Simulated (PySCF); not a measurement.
## Predicted spectroscopic data

Method: structure optimised with GFN2-xTB, shielding tensors at PBE0/pcSseg-1 (GIAO), in PySCF 2.14.0 with density-fitted response routines (one averaged value for each set of equivalent atoms, non-relativistic Hamiltonian, a single conformation, gas phase).

δ = σ(ref) − σ, references computed at the same level: ¹H and ¹³C against TMS. Splittings of carbon signals by F and P are missing where no couplings were computed. Where no couplings were computed, multiplicities follow the n + 1 count of equivalent neighbours, and m marks all less simple cases (inequivalent or close neighbours, rings, F or P nearby). Shifts are as computed. Against solution values, carbons near 30 ppm lie about +3 ppm off and those near 130 ppm about +5 ppm. Of 1211 compounds with measured shifts, 218 miss one by over three times the rms of a fit or turn the order of signals round; such compounds aren't used in these exercises. OH and NH positions are gas-phase values without hydrogen bonding to other molecules.

**1.** SMILES C=CCc1coc(F)c1O, C7H7FO2. ¹H NMR (600 MHz, computed): δ 6.70 (m, 1H), 6.27 (m, 1H), 5.37 (m, 1H), 5.18 (m, 1H), 3.45 (br s, 1H), 3.30 (d, 2H). ¹³C{¹H} NMR (computed): δ 154.8 (C), 148.2 (CH), 131.8 (CH), 125.6 (C), 125.2 (C), 118.7 (CH2), 31.8 (CH2).

**2.** `C=P1(C)CCCCC1`, C7H15P. ¹H NMR (600 MHz, computed): δ 2.96 (m, 2H), 1.96 (m, 2H), 1.88 (m, 1H), 1.64 (m, 2H), 1.24 (m, 2H), 1.14 (m, 3H), 1.04 (m, 1H), -0.68 (m, 2H). ¹³C{¹H} NMR (computed): δ 33.2, 31.7, 29.8, 25.3, -10.6.

**3.** (Z)-2-buten-1-ol (OC/C=C\C, C4H8O). ¹H NMR (600 MHz, computed): δ 5.81 (m, 1H), 5.75 (m, 1H), 4.70 (d, 2H), 1.69 (d, 3H), 0.26 (br s, 1H). ¹³C{¹H} NMR (computed): δ 142.1 (CH), 132.1 (CH), 65.4 (CH2), 16.7 (CH3).

Cost: 3 timed runs behind this (PBE0/pcSseg-1 NMR shielding; inputs of 13 to 23 atoms) took 13 to 44 s of wall time each, on one thread of Intel Xeon 6975P-C or Intel Xeon Platinum 8259CL (where recorded). Some hosts were shared with other jobs.
